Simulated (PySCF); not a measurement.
Isomers of C5H15NSi2.

All values: CAM-B3LYP/def2-SVPD (PySCF) at PBE0-D3(BJ)/def2-SVP geometries, gas phase, one conformer each. Core orbitals are frozen in the response; Δα² is half the sum of the squared differences of the principal polarisabilities.

Problem. Rank by vertical ionisation energy (ΔSCF), highest first.
A. `[CH3:1][CH2:2][CH2:3][C@@H:4]1[CH2:5][SiH2:6][NH:7][SiH2:8]1` with C1–C2–C3–C4 -178°, C2–C3–C4–C5 -62°, C3–C4–C5–Si6 -164°, C4–C5–Si6–N7 30°, C5–Si6–N7–Si8 -10°, Si6–N7–Si8–C4 -9°
B. `[CH3:1][SiH2:2]/[CH:3]=[CH:4]\[SiH2:5][N:6]([CH3:7])[CH3:8]` with C1–Si2–C3–C4 -99°, C3–C4–Si5–N6 48°, C4–Si5–N6–C7 -144°
C. `[CH3:1]/[CH:2]=[CH:3]/[CH2:4][SiH2:5][SiH2:6][NH:7][CH3:8]` with C2–C3–C4–Si5 -102°, C3–C4–Si5–Si6 53°, C4–Si5–Si6–N7 167°, Si5–Si6–N7–C8 -54°
D. `[CH3:1][CH2:2]/[CH:3]=[CH:4]\[SiH2:5][NH:6][SiH2:7][CH3:8]` with C1–C2–C3–C4 -122°, C3–C4–Si5–N6 145°, C4–Si5–N6–Si7 117°, Si5–N6–Si7–C8 -110°
E. `[CH3:1][N:2]([SiH2:3][SiH3:4])[CH:5]1[CH2:6][CH2:7][CH2:8]1` with C1–N2–Si3–Si4 -19°, C1–N2–C5–C6 -72°, N2–C5–C6–C7 -146°, C5–C6–C7–C8 21°, C6–C7–C8–C5 -21°, N2–C5–C8–C7 146°

Solution. A (9.19 eV), D (9.00 eV), C (8.46 eV), B (8.24 eV), E (8.06 eV).

Problem. Rank by dipole moment, highest first.
A. `[CH3:1][N:2]([SiH2:3][SiH3:4])[CH:5]1[CH2:6][CH2:7][CH2:8]1` with C1–N2–Si3–Si4 -19°, C1–N2–C5–C6 -72°, N2–C5–C6–C7 -146°, C5–C6–C7–C8 21°, C6–C7–C8–C5 -21°, N2–C5–C8–C7 146°
B. `[CH3:1][CH2:2]/[CH:3]=[CH:4]\[SiH2:5][NH:6][SiH2:7][CH3:8]` with C1–C2–C3–C4 -122°, C3–C4–Si5–N6 145°, C4–Si5–N6–Si7 117°, Si5–N6–Si7–C8 -110°
C. `[CH3:1][CH2:2][CH2:3][C@@H:4]1[CH2:5][SiH2:6][NH:7][SiH2:8]1` with C1–C2–C3–C4 -178°, C2–C3–C4–C5 -62°, C3–C4–C5–Si6 -164°, C4–C5–Si6–N7 30°, C5–Si6–N7–Si8 -10°, Si6–N7–Si8–C4 -9°
D. `[CH3:1][CH2:2][CH2:3][Si@H:4]1[CH2:5][CH2:6][SiH2:7][NH:8]1` with C1–C2–C3–Si4 179°, C2–C3–Si4–C5 66°, C3–Si4–C5–C6 148°, Si4–C5–C6–Si7 -35°, C5–C6–Si7–N8 27°, C6–Si7–N8–Si4 -8°

Solution. B (1.55 D), A (1.27 D), D (0.71 D), C (0.14 D).

Problem. Rank by polarisability anisotropy Δα, highest first.
A. `[CH3:1][CH2:2][CH2:3][C@@H:4]1[CH2:5][SiH2:6][NH:7][SiH2:8]1` with C1–C2–C3–C4 -178°, C2–C3–C4–C5 -62°, C3–C4–C5–Si6 -164°, C4–C5–Si6–N7 30°, C5–Si6–N7–Si8 -10°, Si6–N7–Si8–C4 -9°
B. `[CH3:1][CH2:2]/[CH:3]=[CH:4]\[SiH2:5][NH:6][SiH2:7][CH3:8]` with C1–C2–C3–C4 -122°, C3–C4–Si5–N6 145°, C4–Si5–N6–Si7 117°, Si5–N6–Si7–C8 -110°
C. `[CH3:1]/[CH:2]=[CH:3]\[CH2:4][SiH2:5][SiH2:6][NH:7][CH3:8]` with C2–C3–C4–Si5 -98°, C3–C4–Si5–Si6 64°, C4–Si5–Si6–N7 179°, Si5–Si6–N7–C8 -53°
D. `[CH3:1][SiH2:2]/[CH:3]=[CH:4]\[SiH2:5][N:6]([CH3:7])[CH3:8]` with C1–Si2–C3–C4 -99°, C3–C4–Si5–N6 48°, C4–Si5–N6–C7 -144°
E. `[CH3:1][N:2]([SiH2:3][SiH3:4])[CH:5]1[CH2:6][CH2:7][CH2:8]1` with C1–N2–Si3–Si4 -19°, C1–N2–C5–C6 -72°, N2–C5–C6–C7 -146°, C5–C6–C7–C8 21°, C6–C7–C8–C5 -21°, N2–C5–C8–C7 146°
F. `[CH3:1]/[CH:2]=[CH:3]/[CH2:4][SiH2:5][SiH2:6][NH:7][CH3:8]` with C2–C3–C4–Si5 -102°, C3–C4–Si5–Si6 53°, C4–Si5–Si6–N7 167°, Si5–Si6–N7–C8 -54°

Solution. B (8.31 Å³), E (6.07 Å³), F (5.79 Å³), C (5.39 Å³), A (4.58 Å³), D (4.03 Å³).

All values together:

```json
{"SMILES": "CCC[C@@H]1C[SiH2]N[SiH2]1", "μ (D)": "0.14", "HOMO (eV)": "-8.55", "LUMO (eV)": "1.05", "α (Å³)": "17.43", "Δα (Å³)": "4.58", "ΔSCF removal energy (eV)": "9.19"}
{"SMILES": "CN([SiH2][SiH3])C1CCC1", "μ (D)": "1.27", "HOMO (eV)": "-7.61", "LUMO (eV)": "1.12", "α (Å³)": "18.38", "Δα (Å³)": "6.07", "ΔSCF removal energy (eV)": "8.06"}
{"SMILES": "CCC[Si@H]1CC[SiH2]N1", "μ (D)": "0.71", "HOMO (eV)": "-8.39", "LUMO (eV)": "1.15", "α (Å³)": "17.37", "Δα (Å³)": "5.42", "ΔSCF removal energy (eV)": "8.98"}
{"SMILES": "C/C=C/C[SiH2][SiH2]NC", "μ (D)": "0.73", "HOMO (eV)": "-7.85", "LUMO (eV)": "0.88", "α (Å³)": "18.93", "Δα (Å³)": "5.79", "ΔSCF removal energy (eV)": "8.46"}
{"SMILES": "CC/C=C\\[SiH2]N[SiH2]C", "μ (D)": "1.55", "HOMO (eV)": "-8.45", "LUMO (eV)": "0.69", "α (Å³)": "18.50", "Δα (Å³)": "8.31", "ΔSCF removal energy (eV)": "9.00"}
{"SMILES": "C/C=C\\C[SiH2][SiH2]NC", "μ (D)": "0.82", "HOMO (eV)": "-7.91", "LUMO (eV)": "0.81", "α (Å³)": "18.78", "Δα (Å³)": "5.39", "ΔSCF removal energy (eV)": "8.52"}
{"SMILES": "CC(C)[Si@@H]1CC[SiH2]N1", "μ (D)": "0.67", "HOMO (eV)": "-8.37", "LUMO (eV)": "1.12", "α (Å³)": "17.18", "Δα (Å³)": "4.10", "ΔSCF removal energy (eV)": "8.94"}
{"SMILES": "C[SiH2]/C=C\\[SiH2]N(C)C", "μ (D)": "1.23", "HOMO (eV)": "-7.74", "LUMO (eV)": "0.06", "α (Å³)": "18.15", "Δα (Å³)": "4.03", "ΔSCF removal energy (eV)": "8.24"}
```

Conformers: `[CH3:1][CH2:2][CH2:3][C@@H:4]1[CH2:5][SiH2:6][NH:7][SiH2:8]1` with C1–C2–C3–C4 -178°, C2–C3–C4–C5 -62°, C3–C4–C5–Si6 -164°, C4–C5–Si6–N7 30°, C5–Si6–N7–Si8 -10°, Si6–N7–Si8–C4 -9°; `[CH3:1][N:2]([SiH2:3][SiH3:4])[CH:5]1[CH2:6][CH2:7][CH2:8]1` with C1–N2–Si3–Si4 -19°, C1–N2–C5–C6 -72°, N2–C5–C6–C7 -146°, C5–C6–C7–C8 21°, C6–C7–C8–C5 -21°, N2–C5–C8–C7 146°; `[CH3:1][CH2:2][CH2:3][Si@H:4]1[CH2:5][CH2:6][SiH2:7][NH:8]1` with C1–C2–C3–Si4 179°, C2–C3–Si4–C5 66°, C3–Si4–C5–C6 148°, Si4–C5–C6–Si7 -35°, C5–C6–Si7–N8 27°, C6–Si7–N8–Si4 -8°; `[CH3:1]/[CH:2]=[CH:3]/[CH2:4][SiH2:5][SiH2:6][NH:7][CH3:8]` with C2–C3–C4–Si5 -102°, C3–C4–Si5–Si6 53°, C4–Si5–Si6–N7 167°, Si5–Si6–N7–C8 -54°; `[CH3:1][CH2:2]/[CH:3]=[CH:4]\[SiH2:5][NH:6][SiH2:7][CH3:8]` with C1–C2–C3–C4 -122°, C3–C4–Si5–N6 145°, C4–Si5–N6–Si7 117°, Si5–N6–Si7–C8 -110°; `[CH3:1]/[CH:2]=[CH:3]\[CH2:4][SiH2:5][SiH2:6][NH:7][CH3:8]` with C2–C3–C4–Si5 -98°, C3–C4–Si5–Si6 64°, C4–Si5–Si6–N7 179°, Si5–Si6–N7–C8 -53°; `[CH3:1][CH:2]([CH3:3])[Si@@H:4]1[CH2:5][CH2:6][SiH2:7][NH:8]1` with C1–C2–Si4–C5 -67°, C2–Si4–C5–C6 -147°, Si4–C5–C6–Si7 36°, C5–C6–Si7–N8 -28°, C6–Si7–N8–Si4 10°; `[CH3:1][SiH2:2]/[CH:3]=[CH:4]\[SiH2:5][N:6]([CH3:7])[CH3:8]` with C1–Si2–C3–C4 -99°, C3–C4–Si5–N6 48°, C4–Si5–N6–C7 -144°.

Problem. By how much does the ΔSCF value exceed −ε(HOMO) over the species that have both?

Solution. By 0.44 to 0.64 eV, 0.56 eV on average, over 8 species.

Time and hardware: 8 timed runs behind this (TDDFT CAM-B3LYP/def2-SVPD; inputs of 23 atoms) needed 3.1 to 13 min of wall time each (median 6 min), on one thread of various AMD EPYC, Arm Neoverse and Intel Xeon processors. The hosts were shared with other jobs, which can slow a run.
